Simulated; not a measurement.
Reactions of C₂H₆O₂SSi, SMILES `O=COC[SiH2]S`.

Computed with an electronic-structure code on PBE0-D4/def2-TZVP structures; ΔE is electronic, products minus reactants. CCSD(T)/CBS is the MP2 limit (def2-TZVPP, def2-QZVPP) plus CCSD(T) − MP2 in def2-TZVPP, frozen cores. This one scheme is used for every species. DFT in def2-TZVPP. For Se outer-core shells are correlated without core-valence functions, which leaves a few kJ/mol of doubt a bond. Scalar relativity is left out up to krypton. One conformer a species, not always the lowest.

```
                                                    reaction  CCSD(T)/CBS(def2) (kcal/mol)
       `O=COC[SiH2]S` + `CB(C)O` → `CB(C)OC=O` + `OC[SiH2]S`                             ?
                 `O=COC[SiH2]S` + H₂O → `O=COCO` + `[SiH3]S`                           8.9
              `O=COC[SiH2]S` + CH₃OH → `COC=O` + `OC[SiH2]S`                          -1.9
     `O=COC[SiH2]S` + `N[SiH3]` → `[SiH3]N[SiH2]S` + `COC=O`                         -21.2
     `O=COC[SiH2]S` + `[SiH3]S` → `[SiH3]S[SiH2]S` + `COC=O`                             ?
              `O=COC[SiH2]S` + CH₃SH → `CS[SiH2]S` + `COC=O`                         -20.6
            `O=COC[SiH2]S` + H₂Se → `S[SiH2]C[SeH]` + `O=CO`                             ?
             `O=COC[SiH2]S` + `C=N` → `C=N[SiH2]S` + `COC=O`                         -14.1
`O=COC[SiH2]S` + `[OH][AlH2]` → `[AlH2][O][SiH2]S` + `COC=O`                         -33.7
```

Question: Fill in the missing values. (Best estimate.)

Answer: the program gave: `O=COC[SiH2]S` + `CB(C)O` → `CB(C)OC=O` + `OC[SiH2]S`: +9.5 kcal/mol; `O=COC[SiH2]S` + `[SiH3]S` → `[SiH3]S[SiH2]S` + `COC=O`: -21.0 kcal/mol; `O=COC[SiH2]S` + H₂Se → `S[SiH2]C[SeH]` + `O=CO`: -13.2 kcal/mol.

Largest T1 diagnostic: 0.016, for `O=CO`.

Wall-clock times of runs on species here (3 to 13 atoms): PBE0-D4/def2-TZVPP single point (21 runs), 0.2 to 6 s each on 2 to 4 threads, plus one NVIDIA H100 GPU for one of the runs; PBE0-D4/def2-TZVP vibrational analysis (17 runs), 0.8 s to 4.2 min each on 2 to 4 threads. They ran on various AMD EPYC, Arm Neoverse and Intel Xeon processors (where recorded). Some hosts and some GPUs were shared, and the program was a development build.
